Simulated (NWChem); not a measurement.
Molecule: AlNH₆; SMILES of its parts N.[AlH3]

```xyz
8

Al     0.0000     0.0000    -0.8114
H      1.1200     1.1200    -1.0698
H      0.4099    -1.5299    -1.0698
H     -1.5299     0.4099    -1.0698
N      0.0000     0.0000     1.2784
H     -0.6726    -0.6726     1.6476
H     -0.2462     0.9188     1.6476
H      0.9188    -0.2462     1.6476
```
Atoms are numbered in this order, from 1.

Program: NWChem. Geometry: optimised at B3LYP/6-31G* (spherical d). B3LYP is NWChem's, with the RPA form of VWN correlation. GIAO values for the isolated, static molecule; σ is the absolute isotropic shielding.

```json
[
 {"level": "B3LYP/cc-pVDZ", "basis functions": "62", "σ Al1 (ppm)": "484.9", "σ H2 (ppm)": "27.42", "σ N5 (ppm)": "244.7", "σ H6 (ppm)": "29.86", "relative time": "2"},
 {"level": "B3LYP/cc-pVTZ", "basis functions": "148", "σ Al1 (ppm)": "419.2", "σ H2 (ppm)": "27.46", "σ N5 (ppm)": "235.2", "σ H6 (ppm)": "29.68", "relative time": "10"},
 {"level": "B3LYP/pcSseg-1", "basis functions": "71", "σ Al1 (ppm)": "420.0", "σ H2 (ppm)": "27.43", "σ N5 (ppm)": "232.9", "σ H6 (ppm)": "29.69", "relative time": "1"},
 {"level": "B3LYP/pcSseg-2", "basis functions": "163", "σ Al1 (ppm)": "416.0", "σ H2 (ppm)": "27.42", "σ N5 (ppm)": "232.0", "σ H6 (ppm)": "29.56", "relative time": "9"}
]
```

The last column is a rough cost ratio, cheapest run = 1.
